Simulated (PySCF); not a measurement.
31P chemical shifts

- coordinates at the GFN2-xTB level
- PBE0/pcSseg-1 with gauge-including orbitals
- run in PySCF 2.14.0 with density-fitted response routines
- single conformer, equivalent nuclei averaged, no solvent model, relativity neglected

Shieldings were converted by a linear fit to measured shifts: 31P (scatter 18.1 ppm rms vs H3PO4, solution or neat liquid). A few per cent of atoms miss by over 2 rms, more outside the fitted compound classes.

Q: Give the 31P shifts of `CP1CC(C(C)(C)C)C1`, `CC1=C(C)[P@@](C)(=S)CC1`, `CC#CP(=S)(CC)CC`, `CCC(C)(C)P=C(C)C`, `CP(C)(=S)C1=CCCC1`.

A: 
```json
{"compound": "CP1CC(C(C)(C)C)C1", "environment": "phosphorus bonded to 3 C, in a 4-membered ring", "δ (ppm)": "-36.2"}
{"compound": "CC1=C(C)[P@@](C)(=S)CC1", "environment": "phosphorus bonded to 3 C, S, in a 5-membered ring", "δ (ppm)": "54.2"}
{"compound": "CC#CP(=S)(CC)CC", "environment": "phosphorus bonded to 3 C, S", "δ (ppm)": "21.7"}
{"compound": "CCC(C)(C)P=C(C)C", "environment": "phosphorus bonded to 2 C", "δ (ppm)": "257.5"}
{"compound": "CP(C)(=S)C1=CCCC1", "environment": "phosphorus bonded to 3 C, S", "δ (ppm)": "12.3"}
```

Q: Order these by 31P shift, lowest first.
A. CCC1=CC[P@@](C)(=S)C1
B. C=C[P@TB9](C)(C)(C=C)CC
C. CC(C)=PCC(C)(C)C
D. F[SiH]1CCPCC1
E. C=CP1(=S)CCCCC1
F. C=CCP1CCSCC1

A: B (-107.4 ppm, phosphorus bonded to 5 C), D (-81.6 ppm, phosphorus bonded to 2 C, H, in a 6-membered ring), F (-47.9 ppm, phosphorus bonded to 3 C, in a 6-membered ring), E (21.1 ppm, phosphorus bonded to 3 C, S, in a 6-membered ring), A (47.0 ppm, phosphorus bonded to 3 C, S, in a 5-membered ring), C (219.9 ppm, phosphorus bonded to 2 C).

Time and hardware: 11 timed runs behind this (PBE0/pcSseg-1 NMR shielding; inputs of 17 to 26 atoms) took 30 s to 3.2 min of wall time each (median 90 s), on one thread of various Arm Neoverse and Intel Xeon processors (where recorded). Some hosts were shared, so the times are rough.
